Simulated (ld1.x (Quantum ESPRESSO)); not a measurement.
**Pseudopotential generation for Mg (Z = 12): RRKJ, PBE, scalar-relativistic.**

ld1.x (Quantum ESPRESSO) 7.5 input, shortened:

```
&input
   title='Mg', zed=12., rel=1, dft='PBE', iswitch=3,
   config='[Ne] 3s1.75 3p0.25 3d-2'
 /
 &inputp
   pseudotype=2, tm=.false., rho0=0.005, lloc=-1, rcloc=0.45,
   nlcc=.true., new_core_ps=.true.
 /
3
3S  1  0   1.75   0.00  2.25  2.25  0.0
2P  2  1   6.00   0.00  0.55  0.55  0.0
3D  3  2  -2.00  -0.05  1.90  1.90  0.0
 &test
   configts(1)='2p6 3s1.75 3p0.25'
 /
```

Occupied shells without a wave of their own: 3p. They enter only through the test configuration that unscreens the potential, and ld1.x also counts them in the model core charge.

(1) Estimate the cutoffs (Ry, on a coarse ladder) from which the occupation-weighted sum of valence levels, in a spherical-Bessel basis at the reference potential, stays within 10 and 1 mRy of its value at 400 Ry.

(2) What does a ghost test show?

(3) Which valence shell sets the plane-wave cutoff?

(4) Tests: 2p6 3s2 3p0; 2p6 3s1 3p0; 2p6 3s0 3p0; 2p6 3s0 3p1; 2p6 3s1.5 3p0; 2p6 3s0 3p2; 2p6 3s1 3p1. Which has the largest error in its energy relative to the reference configuration, and how large is it?

Answers

(1) over 300 Ry and over 300 Ry.

(2) Ghost state, extra bound levels that the all-electron valence spectrum of the same l lacks: s at -207.2 eV. A true bound ghost makes a file unfit for plane-wave use.

(3) 2p: its level needs over 300 Ry to come within 1 mRy, against 260 Ry for 3p.

(4) 2p6 3s0 3p0, with -202 meV (all-electron minus pseudo) on +22.14 eV.

ld1.x takes every shell without a wave as core, so the model core holds the 3p electrons as well and exchange and correlation see them twice. This cancels in the reference configuration, but the file is broken for other ones, and its errors say nothing about a proper core correction.

The run behind this needed 1.2 s of wall time on one thread (processor not recorded).
